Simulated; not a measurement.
Consider the redistribution: `C=C([SeH])[SiH2]F` + `FB(Cl)CCl` → `FB(Cl)[SeH]` + `C=C(CCl)[SiH2]F`.

Isolated molecules relaxed with PBE0-D4/def2-TZVP; ΔE leaves out vibrations. CBS: MP2 limit from def2 TZ/QZ plus the TZ coupled-cluster correction, frozen cores. DFT in def2-TZVPP. B3LYP here is the variant with VWN-RPA as its local correlation; programs differ in this. For Se outer-core shells are correlated without core-valence functions, which leaves a few kJ/mol of doubt a bond. Scalar relativity is left out up to krypton. Each species was taken in one conformer, which may not be the lowest.

Q: Is it downhill or uphill in electronic energy at CCSD(T)/CBS, and by how much? (Estimate.)

A: The calculation gave: Downhill: ΔE = -62.6 kJ/mol.

Q: What do these levels give: r2SCAN-D4, B3LYP-D4, ωB97X-V, CCSD/def2-TZVPP, HF/def2-QZVPP, MP2/CBS(def2)? (Estimate.)

A: Computed: r2SCAN-D4 -62.1, B3LYP-D4 -59.0, ωB97X-V -62.6, CCSD/def2-TZVPP -60.0, HF/def2-QZVPP -60.1, MP2/CBS(def2) -64.7 kJ/mol.

Largest T1 diagnostic among the species: 0.011.

Wall times of runs on species here: PBE0-D4/def2-TZVP vibrational analysis (2 runs), 62 s to 2.5 min each. They ran on 2 threads of AMD EPYC 7R13 or Arm Neoverse V1. Shared hosts; development build.
